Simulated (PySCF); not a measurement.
NICS in rings of unrelated molecules.

NICS = −σ at a ghost point: NICS(0) at the centroid of the ring atoms, NICS(1) 1 Å to either side along the normal of their mean plane, zz for the tensor component along that normal. Level: GIAO PBE0/pcSseg-1 (PySCF, non-relativistic, gas phase) on the GFN2-xTB geometries, one conformer each. Atom numbers follow the mapped SMILES.

Question: Order these rings by mean NICS(1)zz, lowest (most negative) first (ppm).
A. ring C3–C4–C5–Si6–S7–C8 in `[N:1]#[C:2][C@H:3]1[CH2:4][CH2:5][SiH2:6][S:7][CH2:8]1`
B. ring C4–N5–C6–C7–S8 in `[SiH3:1][CH2:2][CH2:3][c:4]1[n:5][cH:6][cH:7][s:8]1`
C. ring C3–Si4–C5–C6–O7–C8 in `[CH:1]#[C:2][C@@H:3]1[SiH2:4][CH2:5][CH2:6][O:7][C@@H:8]1[C:9]#[N:10]`
D. ring P4–C5–C6–C8–C9 in `[CH2:1]=[CH:2][CH2:3][P@H+:4]1[CH:5]=[C:6]([F:7])[CH2:8][CH2:9]1` (charge +1)
E. ring C5–C6–C7–C8–C9–N10 in `[CH3:1][S:2](=[O:3])(=[O:4])[c:5]1[cH:6][cH:7][cH:8][cH:9][n:10]1`
F. ring C7–C9–C10 in `[N:1]#[C:2][CH2:3][Si@@H:4]([NH:5][SiH3:6])[C:7]1([F:8])[CH2:9][CH2:10]1`

Answer: E (-28.4), B (-26.2), F (-20.1), D (-2.1), C (2.0), A (4.7).

```tsv
SMILES	ring	NICS(0)	NICS(1)	NICS(1)zz	HOMA	rms pucker (Å)	ring atoms with four or more neighbours
CS(=O)(=O)c1ccccn1	6-membered ring with N; formal bonds all aromatic	-8.2	-11.5	-28.4	0.99	0.00	0
[SiH3]CCc1nccs1	5-membered ring with N and S; formal bonds all aromatic	-12.1	-11.4	-26.2	0.75	0.00	0
N#CC[Si@@H](N[SiH3])C1(F)CC1	3-membered carbocycle; formal bonds all single	-40.2	-8.4	-20.1	–	0.00	3
C=CC[P@H+]1C=C(F)CC1	5-membered ring with P; formal bonds 1 double, 4 single	-5.2	-3.7	-2.1	–	0.06	3
C#C[C@@H]1[SiH2]CCO[C@@H]1C#N	6-membered ring with O and Si; formal bonds all single	-3.1	-2.2	2.0	–	0.24	5
N#C[C@H]1CC[SiH2]SC1	6-membered ring with S and Si; formal bonds all single	-3.1	-2.2	4.7	–	0.29	5
```

NICS(0) gives another order. The isotropic NICS(1) ties some rings at the printed digit and otherwise keeps the order. HOMA uses Krygowski's 1993 parameters; it is left out where a ring has a four-coordinate atom, a triple bond, no multiple bond or a kind of bond without parameters. NICS(1) and NICS(1)zz are means over the two faces.

Timing: 6 timed runs behind this (PBE0/pcSseg-1 NMR shielding; inputs of 17 to 21 atoms) needed 18 s to 2 min of wall time each (median 35 s), on one thread of various AMD EPYC and Arm Neoverse processors (where recorded). Some machines were shared, so the times are rough.
